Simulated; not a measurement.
Reactions of H4INSSi (`N[SiH](S)I`).

Gas-phase electronic energies from the program, PBE0-D4/def2-TZVP geometries. CCSD(T)/CBS is the MP2 limit (def2-TZVPP, def2-QZVPP) plus CCSD(T) − MP2 in def2-TZVPP, frozen cores. This one scheme is used for every species, atoms too. For atomizations the MP2-based limit and the directly extrapolated one differ by several kJ/mol either way, and by 10 to 25 for some Ge, Se and Sn compounds, so smaller differences from it don't rank the levels. Double bonds are as drawn, so ΔE can hold a change between cis and trans. Functionals use def2-TZVPP. Open shells (•) are unrestricted, without spin–orbit coupling. Spin–orbit coupling would lower the free atoms: a little for S, Si; strongly for I. Elements past krypton have def2 core potentials. Bonds to I are less sure, by a few kJ/mol each and by 10 to 20 or more in all where they break to atoms, as the def2 sets lack core-valence functions. One conformer a species, not always the lowest.

```
                                                           reaction  CCSD/CBS(def2) (kJ/mol)  PBE-D4 (kJ/mol)  PBE0-D4 (kJ/mol)  B2PLYP (kJ/mol)
`N[SiH](S)I` + `C/C([SiH3])=C\O` → `N[SiH]([SiH3])S` + `C/C(I)=C/O`                      134              115               125              131
    `N[SiH](S)I` + `C[Si]1(Cl)CO1` → `C[SiH](N)S` + `Cl[Si]1(I)CO1`                       24               26                27               25
                               `N[SiH](S)I` + H₂ → `N[SiH2]I` + H₂S                       40               51                48               38
          `N[SiH](S)I` + `OCOC[SiH3]` → `O[SiH](S)I` + `NCOC[SiH3]`                      -41              -35               -37              -41
                         `N[SiH](S)I` + CH₃NH₂ → `CN[SiH](N)S` + HI                       26               32                31               23
                         `N[SiH](S)I` + CH₃OH → `N[SiH](O)S` + `CI`                      -69              -53               -55              -70
                            `N[SiH](S)I` + H–F → `F[SiH](S)I` + NH₃                      -71              -69               -67              -77
                                       `N[SiH](S)I` → HI + `N[Si]S`                      213              202               219              198
                `N[SiH](S)I` + `FB(F)Cl` → `N[SiH](S)Cl` + `FB(F)I`                       14               16                17               13
                           `N[SiH](S)I` → 4 H• + I• + N• + S• + Si•                     2449             2512              2472             2434
```

Give the CCSD(T)/CBS values in the same order. (An estimate is asked.)

The program gave: 130, 24, 47, -40, 27, -68, -70, 214, 15, 2494 kJ/mol.

Largest T1 diagnostic: 0.014, for `N[Si]S`.

Wall times of runs on species here (2 to 14 atoms): PBE-D4/def2-TZVPP single point (26 runs), 0.1 to 9.5 s each on 2 to 4 threads; PBE0-D4/def2-TZVPP single point (26 runs), 0.05 to 7.5 s each on 2 to 4 threads; CCSD(T)/def2-QZVPP single point (9 runs), 0.15 to 87 s each on 2 to 4 threads, plus one NVIDIA H100 GPU for one of the runs; PBE0-D4/def2-TZVP relaxation (26 runs), 0.15 s to 2.1 min each on 2 to 4 threads; PBE0-D4/def2-TZVP vibrational analysis (21 runs), 0.15 s to 3.4 min each on 2 to 4 threads; CCSD(T)/def2-TZVPP single point (26 runs), 0.1 s to 5.3 min each on 2 to 4 threads, plus one NVIDIA H100 GPU for one of the runs. They ran on various AMD EPYC, Arm Neoverse and Intel Xeon processors (where recorded). Some hosts and some GPUs were shared, and the program was a development build.
